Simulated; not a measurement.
`C[O][Nb]([NH2])(=[S])[Cl]` + H–F → `[NH2][Nb]([F])(=[S])[Cl]` + CH₃OH at 600 K and 1 bar (ligand exchange at the Nb–O bond).

Gas-phase electronic energies from the program, PBE0-D4/def2-TZVP geometries. CBS: MP2 limit from def2 TZ/QZ plus the TZ coupled-cluster correction, frozen cores. This one scheme is used for every species. Elements past krypton have def2 core potentials. For Nb outer-core shells are correlated without core-valence functions, which leaves a few kJ/mol of doubt a bond. Each species was taken in one conformer, which may not be the lowest.

```tsv
species	CCSD(T)/CBS energy (Eh)	H − E (kJ/mol)	S (J/(mol·K))
`C[O][Nb]([NH2])(=[S])[Cl]`	-1085.60252	260.3	526.8
H–F	-100.39570	42.3	194.0
`[NH2][Nb]([F])(=[S])[Cl]`	-1070.38350	138.3	446.1
CH₃OH	-115.61712	163.6	277.3
```

H − E and S are ideal-gas, rigid-rotor, harmonic terms from PBE0-D4/def2-TZVP, for one conformer and one mirror image of each species. 1 Eh = 2625.50 kJ/mol, R = 8.31446 J/(mol·K).

Problem. By hand: ΔE, ΔH, ΔS and ΔG.

Solution. ΔE = (-1070.38350) + (-115.61712) − (-1085.60252) − (-100.39570) = -0.00240 Eh = -6.3 kJ/mol. Δ(H − E) = 138.3 + 163.6 − 260.3 − 42.3 = -0.7, so ΔH = -7.0 kJ/mol. ΔS = 446.1 + 277.3 − 526.8 − 194.0 = 2.6 J/(mol·K). ΔG = -7.0 − 600 × (2.6)/1000 = -8.6 kJ/mol.

Problem. By hand: the equilibrium constant, and the temperature at which ΔG would vanish if ΔH and ΔS stayed fixed.

Solution. log₁₀ K = −ΔG/(RT ln 10) = 0.7. ΔH and −TΔS have one sign here, so there is no such temperature.

The number of gas molecules stays the same, so ΔS is small and ΔH decides. A doubt of 5 kJ/mol in ΔE shifts log₁₀ K by 0.4 here. Other conformers and mirror images would add mixing entropy, several J/(mol·K) or more a flexible species. These are equilibria of isolated gas molecules and say nothing of rates. Largest T1 diagnostic: 0.023 (customary marks: 0.02 for closed shells, 0.045 for open ones).

ΔS is within the doubt of such terms, so its sign, and with it that verdict, could turn.

Wall-clock times of runs on species here (2 to 11 atoms): PBE0-D4/def2-TZVP relaxation (4 runs), 0.76 to 23 s each on 2 to 4 threads, plus one NVIDIA H100 GPU for one of the runs; PBE0-D4/def2-TZVP vibrational analysis (4 runs), 1.2 s to 2.2 min each on 2 to 4 threads, plus one NVIDIA H100 GPU for one of the runs. The processor was AMD EPYC 7R43 (where recorded). Some hosts and some GPUs were shared, and the program was a development build.
